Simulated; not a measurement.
Computed with an electronic-structure code on PBE0-D4/def2-TZVP structures; ΔE is electronic, products minus reactants. CCSD(T)/CBS is the MP2 limit (def2-TZVPP, def2-QZVPP) plus CCSD(T) − MP2 in def2-TZVPP, frozen cores. This one scheme is used for every species. Functionals use def2-TZVPP. B3LYP here is the variant with VWN-RPA as its local correlation; programs differ in this. Scalar relativity is left out up to krypton. One conformer a species, not always the lowest.

Consider the formal hydrolysis of a Zn–B bond: `[BH2][Zn][NH2]` + H₂O → `[NH2][Zn][OH]` + BH₃.

Task: Is it downhill or uphill in electronic energy at CCSD(T)/CBS, and by how much? (An estimate is asked.)

Result: Computed: Downhill: ΔE = -11.6 kcal/mol.

Task: What do these levels give: PBE-D4, B3LYP-D4, ωB97X-V, PBE-QIDH, revPBE, CCSD/CBS(def2)? (Best estimate.)

Result: the program gave: PBE-D4 -7.8, B3LYP-D4 -10.9, ωB97X-V -11.5, PBE-QIDH -11.1, revPBE -8.3, CCSD/CBS(def2) -11.8 kcal/mol.

Largest T1 diagnostic among the species: 0.017.

From PBE to PBE0 (25 % exact exchange), in def2-TZVPP and without D4, ΔE moves by −0.9 kcal/mol. At CCSD(T), def2-SVP lies +1.2 kcal/mol from the extrapolated value and def2-TZVPP −0.2 kcal/mol. Leaving LDA and LC-ωPBE aside and taking each functional with its dispersion term where it has one, the values, not all of them listed here, spread over 4.7 kcal/mol, from B2PLYP to PBE-D4. LDA lies +1.4 kcal/mol from PBE without D4.

Wall-clock times of runs on species here (3 to 7 atoms): CCSD(T)/def2-SVP single point (2 runs), 0.15 to 0.3 s each on 2 threads; PBE0-D4/def2-TZVP vibrational analysis (4 runs), 0.8 to 79 s each on 2 to 4 threads. The processor was Arm Neoverse V1 (where recorded). Some hosts were shared, so the times are rough. The program was a development build.
